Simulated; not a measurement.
Gas-phase electronic energies from the program, PBE0-D4/def2-TZVP geometries. CCSD(T)/CBS adds triple-zeta CCSD(T) − MP2 to the extrapolated MP2 energy (def2 sets, frozen cores). This one scheme is used for every species. Functionals use def2-TZVPP. One conformer a species, not always the lowest.

Reaction (ligand exchange at a B–Cl bond): `OB(O)Cl` + `O=C/C=C\O` → `O[B-]1(O)OC=CC=[O+]1` + HCl

```
             level  ΔE (kJ/mol)
           PBE0-D4          0.1
              PBE0          5.8
     HF/def2-TZVPP         -4.4
SCS-MP2/def2-TZVPP         -2.3
    MP2/def2-QZVPP         -0.5
      HF/CBS(def2)         -3.8
     MP2/CBS(def2)          1.1
    CCSD/CBS(def2)         -4.5
```

(1) What does CCSD(T)/CBS give? (An estimate is asked.)

Largest T1 diagnostic among the species: 0.018.

## Answers

(1) Computed: -4.0 kJ/mol. The listed levels differ from it by 4.1, 9.8, -0.4, 1.7, 3.5, 0.2, 5.1, -0.5 kJ/mol.

The D4 term adds −9.8 kJ/mol with B3LYP and −5.7 kJ/mol with PBE0; it sums over pairs of atoms, weighted by their polarisabilities, and B3LYP, whose exchange is more repulsive, gets the larger term. From PBE to PBE0 (25 % exact exchange), in def2-TZVPP and without D4, ΔE moves by −9.4 kJ/mol.

B3LYP here is the variant with VWN-RPA as its local correlation; programs differ in this.

CCSD(T)/CBS has its own doubt, a few kJ/mol and more with outer-core shells, so smaller differences from it don't rank the levels.

Wall-clock times of runs on species here (2 to 9 atoms): CCSD(T)/def2-QZVPP single point, 0.95 s; PBE0-D4/def2-TZVP vibrational analysis (3 runs), 1.5 s to 4 min each. They ran on 2 threads (processor not recorded). The program was a development build.
